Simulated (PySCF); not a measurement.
Match the calculated data to a structure.

All candidates are C5H9FO.

- NMR, other nuclei: isotropic shieldings of nuclei other than C and H, by class: 258 (1 O), 433 (1 F) ppm [GIAO PBE0/pcSseg-1]
- Rotational structure: rotational constants A, B, C: 4.450, 2.106, 1.973 GHz [GFN2-xTB]
- Dipole: 1.80 D [B3LYP/def2-SVPD]
- UV, strongest line: among the 8 lowest singlet transitions: S6 at 8.24 eV (150 nm, f = 0.032) [TDDFT B3LYP/def2-SVPD]
- 13C NMR: chemical shifts (computed TMS as zero) by class: 90.6 (1 C), 82.1 (1 C), 73.3 (1 C), 31.4 (1 C), 26.8 (1 C) ppm [GIAO PBE0/pcSseg-1]
- Polarisability: 63.0 au [B3LYP/def2-SVPD]
- 1H NMR: chemical shifts (computed TMS as zero) by class: 5.11 (1 H), 4.45 (1 H), 4.12 (1 H), 4.10 (1 H), 3.83 (1 H), 2.27 (1 H), 1.84 (1 H), 1.84 (1 H), 1.82 (1 H) ppm [GIAO PBE0/pcSseg-1]
- UV, first state: lowest singlet excitation: 6.58 eV (188 nm, f = 0.015) [TDDFT B3LYP/def2-SVPD]
- Triplet: lowest triplet excitation (Tamm–Dancoff): 6.48 eV [TDA B3LYP/def2-SVPD]

Gas-phase values; electronic properties from PySCF, density fitting. Levels stand in brackets. Isolated species at its GFN2-xTB geometry (one conformer only). NMR classes are plain means over equivalent atoms (diastereotopic ones count apart unless rotation or inversion swaps them), as if these changed places fast.

Problem. Which candidate is it?
A. `C[C@@H]1CC[C@@H](F)O1`
B. `FC[C@H]1CCCO1`
C. `C/C(=C\F)CCO`

Solution. B. It is `FC[C@H]1CCCO1`. Numbering: `[F:1][CH2:2][C@H:3]1[CH2:4][CH2:5][CH2:6][O:7]1`. Its formula, C5H9FO, gives 1 degree of unsaturation: 1 ring and 0 π bonds in the structure found. 5 carbons fall into 5 classes; from least to most shielded: sp3 C–F carbon [C2] (90.6 ppm), ring sp3 carbon bound to oxygen [C3] (82.1 ppm), ring sp3 carbon bound to oxygen [C6] (73.3 ppm), ring CH2 carbon [C5] (31.4 ppm), ring CH2 carbon [C4] (26.8 ppm). Hydrogen classes from least to most shielded: 1 H on an sp3 C–F carbon, C2 (5.11 ppm), 1 H on an sp3 C–F carbon, C2 (4.45 ppm), 1 H on an sp3 carbon bound to oxygen, C6 (4.12 ppm), 1 H on an sp3 carbon bound to oxygen, C3 (4.10 ppm), 1 H on an sp3 carbon bound to oxygen, C6 (3.83 ppm), 1 H on a ring CH2 carbon, C4 (2.27 ppm), 1 H on a ring CH2 carbon, C4 (1.84 ppm), 1 H on a ring CH2 carbon, C5 (1.84 ppm), 1 H on a ring CH2 carbon, C5 (1.82 ppm). The other shieldings belong to: 258 ppm, cyclic ether oxygen [O7]; 433 ppm, alkyl fluorine [F1]. The optimised geometry has point group C1 and is an asymmetric top.

The others, at the same levels:
- `C/C(=C\F)CCO` fails: its computed 13C shifts are 153.7 (1 C), 123.0 (1 C), 61.6 (1 C), 39.2 (1 C), 14.5 (1 C) ppm, 1H shifts are 6.81 (1 H), 3.62 (2 H), 2.03 (2 H), 1.88 (3 H), 1.17 (1 H) ppm and lowest singlet excitation is 6.31 eV (197 nm, f = 0.005) (against 6.58 eV).
- `C[C@@H]1CC[C@@H](F)O1` fails: its computed 13C shifts are 117.8 (1 C), 81.3 (1 C), 35.7 (1 C), 30.8 (1 C), 24.6 (1 C) ppm, 1H shifts are 6.09 (1 H), 4.72 (1 H), 2.41 (1 H), 2.09 (1 H), 1.82 (1 H), 1.39 (1 H), 1.12 (3 H) ppm and rotational constant A is 5.008 GHz (against 4.450 GHz).

Each candidate is one conformer, not necessarily the lowest. Dipoles, sizes and rotational constants follow the conformer. The torsions of the flexible species, by atom-mapped SMILES:
- `[CH3:1]/[C:2](=[CH:3]\[F:4])[CH2:5][CH2:6][OH:7]`: C1–C2–C5–C6 -86°, C2–C5–C6–O7 -66°, H–O7–C6–C5 57°

The conformers of `FC[C@H]1CCCO1` and `C[C@@H]1CC[C@@H](F)O1` aren't listed.

Wall time of the runs with 16 atoms in the input: PBE0/pcSseg-1 NMR shielding (3 runs), 20 to 35 s each; TDDFT B3LYP/def2-SVPD (2 runs), 23 to 80 s each. They ran on one thread of Arm Neoverse N1 or Arm Neoverse V1 (where recorded). This isn't a like-for-like benchmark. Some hosts were shared with other jobs, which can slow a run.
